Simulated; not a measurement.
Ligand-field states of [Mn(NCS)6]2- (MnC6S6N6²⁻) at its PBE-D4/def2-SVP geometry (relaxed as a quartet).

```xyz
19

Mn    0.000   -0.003    0.000
N     0.327    1.781    0.593
C     0.536    2.895    0.964
S     0.820    4.411    1.469
N    -0.327   -1.787   -0.594
C    -0.538   -2.900   -0.965
S    -0.823   -4.416   -1.470
N    -1.707    0.530   -0.666
C    -2.775    0.859   -1.083
S    -4.227    1.307   -1.652
N     1.707   -0.535    0.665
C     2.776   -0.860    1.082
S     4.231   -1.303    1.649
N    -0.788   -0.420    1.687
C    -1.280   -0.678    2.742
S    -1.949   -1.031    4.178
N     0.787    0.416   -1.687
C     1.280    0.685   -2.739
S     1.950    1.050   -4.172
```

CASSCF(3,5) on the Mn 3d shell in def2-SVP, averaged with equal weights over 10 quartets and 12 doublets, then SC-NEVPT2; no spin–orbit coupling. The space holds no ligand orbitals and no second d shell, so covalent complexes are described poorly.

Estimate the states' energies above the lowest.


```json
{"state": "quartet 1", "CASSCF (eV)": "0.00", "NEVPT2 (eV)": "0.00"}
{"state": "quartet 2", "CASSCF (eV)": "2.82", "NEVPT2 (eV)": "3.29"}
{"state": "quartet 3", "CASSCF (eV)": "2.82", "NEVPT2 (eV)": "3.28"}
{"state": "quartet 4", "CASSCF (eV)": "2.82", "NEVPT2 (eV)": "3.29"}
{"state": "quartet 5", "CASSCF (eV)": "4.01", "NEVPT2 (eV)": "4.25"}
{"state": "quartet 6", "CASSCF (eV)": "4.02", "NEVPT2 (eV)": "4.25"}
{"state": "quartet 7", "CASSCF (eV)": "4.02", "NEVPT2 (eV)": "4.25"}
{"state": "quartet 8", "CASSCF (eV)": "6.28", "NEVPT2 (eV)": "6.72"}
{"state": "quartet 9", "CASSCF (eV)": "6.28", "NEVPT2 (eV)": "6.73"}
{"state": "quartet 10", "CASSCF (eV)": "6.28", "NEVPT2 (eV)": "6.72"}
{"state": "doublet 1", "CASSCF (eV)": "2.37", "NEVPT2 (eV)": "2.18"}
{"state": "doublet 2", "CASSCF (eV)": "2.37", "NEVPT2 (eV)": "2.18"}
{"state": "doublet 3", "CASSCF (eV)": "2.50", "NEVPT2 (eV)": "2.29"}
{"state": "doublet 4", "CASSCF (eV)": "2.50", "NEVPT2 (eV)": "2.29"}
{"state": "doublet 5", "CASSCF (eV)": "2.50", "NEVPT2 (eV)": "2.29"}
{"state": "doublet 6", "CASSCF (eV)": "3.59", "NEVPT2 (eV)": "3.30"}
{"state": "doublet 7", "CASSCF (eV)": "3.60", "NEVPT2 (eV)": "3.30"}
{"state": "doublet 8", "CASSCF (eV)": "3.60", "NEVPT2 (eV)": "3.30"}
{"state": "doublet 9", "CASSCF (eV)": "4.73", "NEVPT2 (eV)": "5.05"}
{"state": "doublet 10", "CASSCF (eV)": "5.00", "NEVPT2 (eV)": "5.25"}
{"state": "doublet 11", "CASSCF (eV)": "5.00", "NEVPT2 (eV)": "5.24"}
{"state": "doublet 12", "CASSCF (eV)": "5.01", "NEVPT2 (eV)": "5.25"}
```
The lowest NEVPT2 state is a quartet. Run time 8.2 min (2 threads of AMD EPYC 7R13 on a shared host and a share (18 GiB) of an NVIDIA H100 80GB HBM3), peak host memory 2.5 GiB.
